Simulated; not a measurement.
The nuclear charge of the francium ion Fr2+ is varied continuously with 85 electrons held in [Hg] 6p5. Calculated with a radial shooting solver on a logarithmic mesh with Libxc functionals: scalar-relativistic Kohn-Sham, BLYP, spin-polarised, spherical densities, point nucleus; open shells are filled with parallel spins first (spin-orbit coupling, left out, can overturn this in heavy ions). By the Hellmann-Feynman theorem dE/dZ = E(electron-nucleus)/Z, the electronic potential at the nucleus. The scalar-relativistic energy here is not variational (the density holds large components alone), so the two differ by a part that grows with Z.

Z     E (hartree)  E(electron-nucleus)/Z (hartree)  HOMO  e(HOMO) (eV)  <r> HOMO (bohr)
86.6  -23976.6201                         -694.923    6p       -21.787            2.233
86.8  -24117.4520                         -697.513    6p       -24.010            2.194
87    -24258.8178                         -700.109    6p       -26.289            2.158
87.2  -24400.7187                         -702.710    6p       -28.622            2.124
87.4  -24543.1560                         -705.317    6p       -31.009            2.091
87.6  -24686.1308                         -707.929    6p       -33.447            2.060
87.8  -24829.6444                         -710.547    6p       -35.936            2.030
88    -24973.6982                         -713.170    6p       -38.475            2.002

The central difference of E at Z = 87 is -708.167 hartree, to compare with the third column; the second derivative is -13.4 hartree.

Cost: 8 timed runs behind this needed 0.32 to 0.34 s of wall time each (median 0.33 s), on one thread (processor not recorded).
